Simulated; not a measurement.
Species: [Cr(OH)2] (charge 0, multiplicity 1). This is the closed-shell singlet, not the high-spin (quintet) ground state expected for d4 Cr(II).

Question: Give a relaxed geometry from r2SCAN-D4/def2-SVP run with an electronic-structure code.

Answer: This is not unique; one that fits is the end point of this relaxation (other conformers can exist).
Z-matrix (Å, degrees):
```
Cr
O 1 1.7033
H 2 0.9651 1 147.69
O 1 1.7033 2 149.07 3 -0.09
H 4 0.9651 1 147.68 2 -0.02
```
